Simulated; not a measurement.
Task: Calculated with a radial shooting solver on a logarithmic mesh with Libxc functionals: scalar-relativistic Kohn-Sham, LDA (Slater exchange, Perdew-Wang correlation), spin-polarised, spherical densities, finite nucleus; open shells are filled with parallel spins first (spin-orbit coupling, left out, can overturn this in heavy ions); Fermi nuclear charge, rms radius of each element as measured or else 0.836 A^(1/3) + 0.57 fm. Response by self-consistent Sternheimer equations with the Hartree and adiabatic LDA kernel, the relativistic mass of each level held fixed and spin-orbit coupling left out. For heavy and open-shell atoms this level of theory can miss by tens of per cent. Estimate the static dipole polarisabilities of Rn+ ([Hg] 6p5) and Db3+ ([Rn] 5f14 6d2) and the C6 coefficients of the three pairs.

Result: alpha = 22.45 and 10.30 bohr^3; C6 = 229.6 (Rn+-Rn+), 120.2 (Rn+-Db3+), 66.38 (Db3+-Db3+) hartree bohr^6.

Time and hardware: of two timed runs behind this, the shorter took 1.9 s of wall time and the longer 2.2 s, on one thread (processor not recorded).
